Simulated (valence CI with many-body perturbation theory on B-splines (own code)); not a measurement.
## Level structure of Rf90+

Calculated by configuration interaction combined with many-body perturbation theory (CI+MBPT): four valence electrons over a frozen Dirac-Fock core [Ne], a basis of 11 s, 11 p, 9 d, 7 f, 5 g, 2 h, 1 i functions for each j, with the one-electron correlation potential Σ1 (screened to all orders), the two-electron term Σ2, the three-electron term Σ3, Breit, model QED; selected single and double excitations, second order for the rest (own B-spline code, finite nucleus).

The last digits are not significant, and no measured levels were compared; by estimate large intervals hold to a few tenths of a per cent, small ones and those within an open d or f shell to about a per cent.

Levels 46 to 77 of 77, with energies above the lowest level, (3s^2 3p1/2^2) J=0. "Leading %" is the weight of the configuration and term that name the level; weights of strongly mixed levels are sums over their largest components and can fall short. In the jj column 3d3/2^4 stands for four electrons in 3d with j = 3/2. Lifetimes count E1, E2, E3, M1 and M2 decay at the calculated energies, and are blank where another channel may lead or the interval is too uncertain; long ones can be off by a factor of two.

```tsv
No.	Configuration	Term	J	E (eV)	Leading %	Lifetime	Second component	Leading jj
46	3s2 3p 3d	1P°	1	4748.3	61	372 fs	28 % 3s2 3p 3d 3P°	3s^2 3p3/2 3d5/2 (99 %)
47	3s2 3d2	3P	0	4772.1	34	4.40 fs	32 % 3s 3p2 3d 3P	3s^2 3d3/2^2 (54 %)
48	3s 3p 3d2	5G°	2	4890.0	33	333 fs	24 % 3s 3p 3d2 3F°	3s 3p1/2 3d3/2^2 (73 %)
49	3p3 3d	3P°	0	4922.7	43	183 fs	15 % 3p3 3d 5D°	3p1/2^2 3p3/2 3d3/2 (65 %)
50	3s 3p 3d2	5G°	3	4925.6	14	929 fs	14 % 3s 3p 3d2 3G°	3s 3p1/2 3d3/2^2 (70 %)
51	3s 3p 3d2	5G°	2	4928.3	19	38.2 fs	14 % 3p3 3d 3D°	3p1/2^2 3p3/2 3d3/2 (54 %)
52	3s 3p2 3d	5D	4	4934.5	45	2.86 ps	35 % 3s 3p2 3d 5F	3s 3p1/2 3p3/2 3d5/2 (99 %)
53	3p3 3d	3D°	1	4936.0	28	67.3 fs	22 % 3p3 3d 3P°	3p1/2^2 3p3/2 3d3/2 (81 %)
54	3p3 3d	3F°	3	4954.3	19	14.2 fs	15 % 3p3 3d 3G°	3p1/2^2 3p3/2 3d3/2 (70 %)
55	3s 3p2 3d	3P	2	4966.9	34	117 fs	17 % 3s 3p2 3d 5P	3s 3p1/2 3p3/2 3d5/2 (96 %)
56	3s 3p2 3d	3G	5	4969.2	65	18.3 ps	35 % 3s 3p2 3d 5F	3s 3p1/2 3p3/2 3d5/2 (100 %)
57	3s 3p2 3d	3F	3	4980.8	37	323 fs	35 % 3s 3p2 3d 5P	3s 3p1/2 3p3/2 3d5/2 (99 %)
58	3s 3p 3d2	3D°	1	4994.3	33	12.1 fs	21 % 3s 3p 3d2 5F°	3s 3p1/2 3d3/2^2 (98 %)
59	3s 3p2 3d	3D	3	4996.7	58	122 fs	15 % 3s 3p2 3d 3F	3s 3p1/2 3p3/2 3d5/2 (95 %)
60	3s 3p 3d2	3P°	0	4997.5	34	9.56 fs	29 % 3s 3p 3d2 5D°	3s 3p1/2 3d3/2^2 (65 %)
61	3s 3p2 3d	3P	1	5001.9	32	296 fs	28 % 3s 3p2 3d 3D	3s 3p1/2 3p3/2 3d5/2 (99 %)
62	3s 3p2 3d	3F	4	5004.1	41	180 fs	31 % 3s 3p2 3d 1G	3s 3p1/2 3p3/2 3d5/2 (95 %)
63	3s 3p 3d2	3P°	1	5007.4	14	9.28 fs	10 % 3s 3p 3d2 5D°	3s 3p1/2 3d3/2^2 (83 %)
64	3s 3p2 3d	1D	2	5010.0	34	80.5 fs	16 % 3s 3p2 3d 3P	3s 3p1/2 3p3/2 3d5/2 (97 %)
65	3s 3p 3d2	3D°	2	5013.2	15	7.09 fs	13 % 3s 3p 3d2 5F°	3s 3p1/2 3d3/2^2 (81 %)
66	3s 3p2 3d	3D	3	5017.6	30	28.3 fs	18 % 3s2 3d2 3F	3s 3p1/2 3p3/2 3d5/2 (81 %)
67	3s 3p2 3d	3F	4	5020.7	48	48.7 fs	21 % 3s 3p2 3d 3G	3s 3p1/2 3p3/2 3d5/2 (83 %)
68	3s 3p2 3d	3P	1	5025.0	19	60.9 fs	18 % 3s2 3d2 3P	3s 3p1/2 3p3/2 3d5/2 (82 %)
69	3s2 3d2	3P	2	5042.9	15	102 fs	13 % 3s 3p2 3d 1D	3s 3p1/2 3p3/2 3d5/2 (69 %)
70	3s 3p2 3d	3F	3	5045.4	21	20.0 fs	20 % 3s 3p2 3d 1F	3s 3p1/2 3p3/2 3d5/2 (81 %)
71	3s 3p2 3d	3D	1	5046.1	28	161 fs	22 % 3s 3p2 3d 3S	3s 3p1/2 3p3/2 3d5/2 (91 %)
72	3s 3p2 3d	3P	0	5049.7	54	150 fs	41 % 3s 3p2 3d 1S	3s 3p1/2 3p3/2 3d5/2 (97 %)
73	3s 3p2 3d	3D	2	5063.4	33	13.2 fs	27 % 3s 3p2 3d 3P	3s 3p1/2 3p3/2 3d5/2 (99 %)
74	3s2 3d2	3F	3	5098.1	58	8.33 fs	13 % 3s 3p2 3d 3F	3s^2 3d3/2 3d5/2 (58 %)
75	3s2 3d2	1G	4	5107.8	61	9.99 fs	18 % 3s2 3d2 3F	3s^2 3d3/2 3d5/2 (78 %)
76	3s2 3d2	3P	2	5111.2	33	8.25 fs	17 % 3s2 3d2 1D	3s^2 3d3/2 3d5/2 (65 %)
77	3s2 3d2	3P	1	5117.7	73	8.67 fs	10 % 3s 3p2 3d 3P	3s^2 3d3/2 3d5/2 (73 %)
```

The calculation behind this took 3 min of wall time on one thread of Arm Neoverse V2. The host was shared, so the time is rough.
